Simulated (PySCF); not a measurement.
**How methods differ on the ionisation energy of Mt⁹⁰⁺**

Mt⁹⁰⁺ [Ar] 3d1 (2D) → Mt⁹¹⁺ [Ar] (1S), as a difference of total energies. All numbers are calculated (PySCF 2.14, scalar relativity by spin-free X2C-1e, in an even-tempered Gaussian basis (16 s from 36 bohr⁻², ratio 2.5; 13 p from 47 bohr⁻², ratio 2.5; 7 d from 47 bohr⁻², ratio 2.5; 4 f from 160 bohr⁻², ratio 2.7; 3 g from 250 bohr⁻², ratio 2.7)). Correlated levels: outer shells: [Ne] frozen; virtual orbitals above 40 to 60 times the deepest correlated orbital energy dropped. The calculations carry no spin-orbit coupling.

```json
{"method": "UHF", "ionisation energy (eV)": "13630.6"}
{"method": "LDA", "ionisation energy (eV)": "13629.2"}
{"method": "PBE", "ionisation energy (eV)": "13632.8"}
{"method": "PBE0", "ionisation energy (eV)": "13632.7"}
{"method": "r2SCAN", "ionisation energy (eV)": "13634.0"}
{"method": "B3LYP", "ionisation energy (eV)": "13633.6"}
{"method": "r2SCANh", "ionisation energy (eV)": "13633.8"}
{"method": "MP2 (outer shells)", "ionisation energy (eV)": "13630.6"}
{"method": "SCS-MP2 (outer shells)", "ionisation energy (eV)": "13630.5"}
```

A first-order spin-orbit estimate (lowest level to lowest level, LS coupling) adds 273.7 eV.

Breit and QED terms and the two-electron picture change are absent.

First order in ζ underestimates the shift of j = l − 1/2 levels at high Z.

For comparison: 13900 ± 300 eV (theoretical estimate listed by NIST; NIST Atomic Spectra Database, ionization energies).
